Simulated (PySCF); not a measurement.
Predicted microwave data (PBE0/pcSseg-1 in PySCF (dipole) on a GFN2-xTB geometry, gas phase) for one isomer of C3H12Si4:

| Property | Result |
| --- | --- |
| Rotational constants | A = 2114, B = 596.1, C = 516.4 MHz |
| Dipole components | \|μa\| = 1.52 D, \|μb\| = 0.00 D, \|μc\| = 0.12 D |
| Inertial defect | -108.34 u·Å² |
| κ | -0.90 |

Problem. Which structure is it? (One computed conformer of each.)
A. `[CH3:1]/[CH:2]=[CH:3]/[SiH:4]1[SiH2:5][SiH2:6][SiH2:7]1` with C2–C3–Si4–Si5 -130°
B. `[CH2:1]1[CH2:2][C:3]12[SiH2:4][SiH2:5][SiH2:6][SiH2:7]2` with C1–C2–C3–Si4 -108°, C2–C3–Si4–Si5 -105°, C3–Si4–Si5–Si6 -19°, Si4–Si5–Si6–Si7 0°
C. `[CH:1]#[C:2][SiH2:3][Si@H:4]([CH3:5])[SiH2:6][SiH3:7]` with C2–Si3–Si4–C5 69°, Si3–Si4–Si6–Si7 -54°
D. `[CH3:1]/[CH:2]=[CH:3]\[SiH:4]1[SiH2:5][SiH2:6][SiH2:7]1` with C2–C3–Si4–Si5 -53°
E. `[CH:1]#[C:2][SiH2:3][Si:4]([CH3:5])([SiH3:6])[SiH3:7]` with C2–Si3–Si4–C5 60°
F. `[CH2:1]=[CH:2][Si@@H:3]1[SiH2:4][SiH2:5][Si@H:6]1[CH3:7]` with C1–C2–Si3–Si4 -130°

Solution. A. It is C/C=C/[SiH]1[SiH2][SiH2][SiH2]1, a near-prolate asymmetric top, point group Cs. The candidates at the same level (rigid rotor, commonest isotopes):

```csv
SMILES,A (MHz),B (MHz),C (MHz),μa (D),μb (D),μc (D),Δ (u·Å²),point group,rotor
C#C[SiH2][Si@H](C)[SiH2][SiH3],1256,710.9,571.7,0.30,0.73,0.59,-229.15,C1,asymmetric top
C=C[Si@@H]1[SiH2][SiH2][Si@H]1C,1455,874.9,638.6,0.31,0.79,0.12,-133.64,C1,asymmetric top
C/C=C/[SiH]1[SiH2][SiH2][SiH2]1,2114,596.1,516.4,1.52,0.00,0.12,-108.34,Cs,near-prolate asymmetric top
C1CC12[SiH2][SiH2][SiH2][SiH2]2,1623,1074,737.7,0.53,0.00,0.48,-97.11,Cs,asymmetric top
C/C=C\[SiH]1[SiH2][SiH2][SiH2]1,1546,854.6,795.2,1.12,0.01,0.66,-282.80,near Cs,asymmetric top
C#C[SiH2][Si](C)([SiH3])[SiH3],1393,727.2,595.9,0.11,0.26,0.97,-209.65,C1,asymmetric top
```

`C=C[Si@@H]1[SiH2][SiH2][Si@H]1C` has B 47 % too high; `C/C=C\[SiH]1[SiH2][SiH2][SiH2]1` has C 54 % too high; `C#C[SiH2][Si](C)([SiH3])[SiH3]` has A 34 % too low; `C1CC12[SiH2][SiH2][SiH2][SiH2]2` has B 80 % too high; `C#C[SiH2][Si@H](C)[SiH2][SiH3]` has A 41 % too low. In the right answer the mirror of this Cs structure is the ac plane, so μb vanishes by symmetry. No structure here is proved a minimum.

Time and hardware: 6 timed runs behind this (PBE0/pcSseg-1 NMR shielding; inputs of 19 atoms) took 47 to 80 s of wall time each (median 59 s), on one thread of Arm Neoverse V1. The hosts were shared with other jobs, which can slow a run.
